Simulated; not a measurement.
Results of a calculation; reference values are marked as such.
All-electron atom: O5+ in [He] 2s1.

Level of theory: non-relativistic Kohn-Sham, PW91, spin-polarised, spherical densities, point nucleus; open shells are filled with parallel spins first (a radial shooting solver on a logarithmic mesh with Libxc functionals).

Energy parts (eV):
total: -1746.789
kinetic: 1745.107
electron-nucleus: -3694.194
Hartree: 349.388
exchange-correlation: -147.089

Orbitals (lengths in bohr, moments of r in powers of bohr):
| orbital | occ. | eigenvalue (eV) | <r^2> |
|---|---|---|---|
| 1s up | 1 | -655.8050 | 0.05296 |
| 1s down | 1 | -654.1146 | 0.05291 |
| 2s up | 1 | -128.3121 | 0.9272 |
| 2p up | 0 | -116.1321 | 0.7777 |
| 3s up | 0 | -50.0135 | 5.023 |
| 3d up | 0 | -45.1678 | 3.621 |

The highest occupied level is 2s up at -128.31 eV. The spin density at the nucleus is 13.85 e/bohr^3 (1s 0.15, 2s 13.70), a Fermi contact field of 726 T. The density falls to 0.001 e/bohr^3 at r = 1.92 bohr. Virial ratio -V/T = 2.00096.

Cost: the calculation behind this took 0.1 s of wall time on one thread (processor not recorded).
